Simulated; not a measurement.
A set of 12 reactions (ligand exchange), with CCSD(T)/CBS values in kJ/mol:

```json
{"reaction": "`N[SiH](F)P` + `CNC` → `CN(C)P` + `N[SiH2]F`", "ΔE": "36.7"}
{"reaction": "`C[O][Cd][OH]` + NH₃ → `C[O][Cd][NH2]` + H₂O", "ΔE": "11.9"}
{"reaction": "`F[SiH]([SiH3])C[SiH3]` + CH₃OH → `CO[SiH](F)[SiH3]` + `C[SiH3]`", "ΔE": "-99.4"}
{"reaction": "`CO[SiH2][SiH2]O` + `N=C=O` → `O=C=N[SiH2]O` + `CO[SiH3]`", "ΔE": "-121.0"}
{"reaction": "`[SiH3]CC[SiH3]` + `BCO` → `BCO[SiH3]` + `CC[SiH3]`", "ΔE": "-92.9"}
{"reaction": "`[F][Cd][O][SiH3]` + NH₃ → `[NH2][Cd][F]` + `O[SiH3]`", "ΔE": "29.3"}
{"reaction": "`N[SiH](N)N[SiH3]` + `COB(O)O` → `COB(O)O[SiH3]` + `N[SiH](N)N`", "ΔE": "-21.0"}
{"reaction": "`OP([SiH3])[SiH3]` + `OC(O)(O)F` → `OC(O)(F)O[SiH3]` + `OP[SiH3]`", "ΔE": "-67.3"}
{"reaction": "`[Cl][Sn]([Cl])([Cl])[Br]` + H–F → `[F][Sn]([Cl])([Cl])[Br]` + HCl", "ΔE": "38.9"}
{"reaction": "`[OH][Ga]([OH])[O][SiH3]` + H₂S → `[OH][Ga]([SH])[O][SiH3]` + H₂O", "ΔE": "-37.0"}
{"reaction": "`CO[SiH](F)S[SiH2]F` + HCl → `CO[SiH](F)S[SiH2]Cl` + H–F", "ΔE": "35.6"}
{"reaction": "`[SiH3][SiH2][GaH2]` + `F[SiH2]N[SiH3]` → `F[SiH2][N]([SiH3])[GaH2]` + `[SiH3][SiH3]`", "ΔE": "-43.0"}
```

Isolated molecules relaxed with PBE0-D4/def2-TZVP; ΔE leaves out vibrations. CCSD(T)/CBS is the MP2 limit (def2-TZVPP, def2-QZVPP) plus CCSD(T) − MP2 in def2-TZVPP, frozen cores. This one scheme is used for every species. Functionals use def2-TZVPP. B3LYP here is the variant with VWN-RPA as its local correlation; programs differ in this. Elements past krypton have def2 core potentials. For Br, Cd, Ga, Sn outer-core shells are correlated without core-valence functions, which leaves a few kJ/mol of doubt a bond. Scalar relativity is left out up to krypton. Each species was taken in one conformer, which may not be the lowest. Close contacts that the SMILES don't draw, and that count in the energies: O···B 1.68 Å in `BCO`.

Q: Give the mean, mean absolute and largest difference (level minus CCSD(T)/CBS, kJ/mol) for: PBE0-D4, B3LYP-D4, PBE, r2SCAN, PBE0, B3LYP, HF/def2-TZVPP, MP2/def2-TZVPP, SCS-MP2/def2-TZVPP, CCSD/def2-TZVPP, CCSD(T)/def2-TZVPP, HF/def2-QZVPP, MP2/def2-QZVPP, SCS-MP2/def2-QZVPP. (An estimate is asked.)

A: the program gave:
| level | mean | mean absolute | largest |
| --- | --- | --- | --- |
| PBE0-D4 | 5.4 | 7.8 | 15.9 |
| B3LYP-D4 | -0.1 | 3.3 | -9.0 |
| PBE | 7.0 | 10.5 | 23.1 |
| r2SCAN | 2.5 | 5.0 | 9.5 |
| PBE0 | 4.9 | 6.9 | 19.5 |
| B3LYP | -0.9 | 7.2 | 13.4 |
| HF/def2-TZVPP | -8.1 | 16.6 | -50.7 |
| MP2/def2-TZVPP | -2.1 | 4.7 | -11.2 |
| SCS-MP2/def2-TZVPP | -3.3 | 5.9 | -12.7 |
| CCSD/def2-TZVPP | -0.8 | 3.7 | 8.4 |
| CCSD(T)/def2-TZVPP | 0.3 | 2.4 | 6.6 |
| HF/def2-QZVPP | -8.6 | 18.0 | -52.6 |
| MP2/def2-QZVPP | -2.4 | 4.0 | -11.1 |
| SCS-MP2/def2-QZVPP | -3.5 | 5.4 | -12.6 |

The largest T1 diagnostic in the set is 0.018, for `N=C=O` (customary mark 0.02).

CCSD(T)/CBS is a level of theory with its own doubt, and the functionals carry their triple-zeta basis error, so these figures describe this set and don't rank the functionals.

Wall times of runs on species here (2 to 14 atoms): PBE0-D4/def2-TZVPP single point (44 runs), 0.15 to 13 s each on 2 to 4 threads, plus one NVIDIA H100 GPU for 6 of the runs; B3LYP-D4/def2-TZVPP single point (44 runs), 0.25 to 23 s each on 2 to 4 threads, plus one NVIDIA H100 GPU for 6 of the runs; CCSD(T)/def2-QZVPP single point (8 runs), 0.75 to 87 s each on 2 threads, plus one NVIDIA H100 GPU for one of the runs; PBE0-D4/def2-TZVP relaxation (44 runs), 0.6 s to 2.9 min each on 2 to 4 threads, plus one NVIDIA H100 GPU for 8 of the runs; CCSD(T)/def2-TZVPP single point (44 runs), 0.25 s to 17 min each on 2 to 4 threads, plus one NVIDIA H100 GPU for 8 of the runs; PBE0-D4/def2-TZVP vibrational analysis (33 runs), 0.8 s to 3.6 min each on 2 to 4 threads, plus one NVIDIA H100 GPU for one of the runs. They ran on various AMD EPYC, Arm Neoverse and Intel Xeon processors (where recorded). Some hosts and some GPUs were shared, and the program was a development build.
